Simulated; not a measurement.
Cost and result for the atomization energy of C2H5AlS, SMILES `[CH2]1C[S][AlH]1` (9 atoms, 9 bonds).

Cartesian coordinates in Å:
```
C -0.1424 -0.8156 0.1468
C 0.3122 0.4481 0.9086
S 0.3459 1.8771 -0.2882
Al -0.3110 0.2120 -1.5040
H -1.0586 -1.2402 0.5623
H 0.6171 -1.6002 0.1615
H 1.3147 0.3473 1.3244
H -0.3692 0.7158 1.7162
H -0.7087 0.0557 -3.0277
```

Charge 0, multiplicity 1. The structure was optimised at the PBE0-D4/def2-TZVP level. Program: an electronic-structure code. All runs use 2 threads of an AMD EPYC 7R13 on a shared host. Times are those of one run each, without the atoms' runs, and a repeat can differ threefold. Electronic energies, without spin–orbit coupling; frozen cores. CCSD(T)/CBS adds CCSD(T) − MP2 in def2-TZVPP to the MP2 limit, and its time is that of the two runs behind it. T1 = 0.012.

CCSD(T)/CBS is a level of theory with its own doubt, some kJ/mol a heavy atom from the limit and from the frozen cores, so smaller differences don't rank the functionals.

| level | functions | wall time | atomization (kJ/mol) | difference from CCSD(T)/CBS | per bond |
| --- | --- | --- | --- | --- | --- |
| LDA (SPW92)/def2-TZVPP | 216 | 2 s | 3645.6 | 440.5 | 48.9 |
| revPBE-D4/def2-TZVPP | 216 | 3.1 s | 3191.6 | -13.5 | -1.5 |
| CCSD(T)/def2-SVP | 89 | 3.6 s | 3030.7 | -174.4 | -19.4 |
| PBE0-D4/def2-TZVPP | 216 | 4.2 s | 3223.0 | 17.9 | 2.0 |
| BHLYP-D4/def2-TZVPP | 216 | 4.9 s | 3118.2 | -86.9 | -9.7 |
| CAM-B3LYP-D4/def2-TZVPP | 216 | 6.5 s | 3199.3 | -5.8 | -0.6 |
| r2SCAN-D4/def2-TZVPP (with forces) | 216 | 8 s | 3224.8 | 19.7 | 2.2 |
| PBE-QIDH/def2-TZVPP | 216 | 8.5 s | 3203.4 | -1.7 | -0.2 |
| ωB97X-V/def2-TZVPP | 216 | 12 s | 3220.6 | 15.5 | 1.7 |
| B97M-V/def2-TZVPP | 216 | 14 s | 3240.9 | 35.8 | 4.0 |
| MP2/def2-QZVPP | 404 | 28 s | 3218.8 | 13.7 | 1.5 |
| CCSD(T)/def2-TZVPP | 216 | 73 s | 3121.1 | -84.0 | -9.3 |
| CCSD(T)/CBS(def2) | – | 100 s | 3205.1 | 0.0 | 0.0 |

The D4 term adds +32.1 kJ/mol with B3LYP and +16.5 kJ/mol with PBE0; it sums over pairs of atoms, weighted by their polarisabilities, and B3LYP, whose exchange is more repulsive, gets the larger term. In def2-TZVPP, CCSD(T) changes the Hartree–Fock value by +759.2 kJ/mol (the triples alone add +50.4 kJ/mol) and MP2 changes it by +807.7 kJ/mol; breaking electron pairs costs correlation energy, which Hartree–Fock lacks. At CCSD(T), def2-SVP lies −174.4 kJ/mol from the extrapolated value and def2-TZVPP −84.0 kJ/mol: correlation converges slowly with the basis, and small sets miss more of it in the bonded molecule than in its fragments.

B3LYP here is the variant with VWN-RPA as its local correlation; programs differ in this.
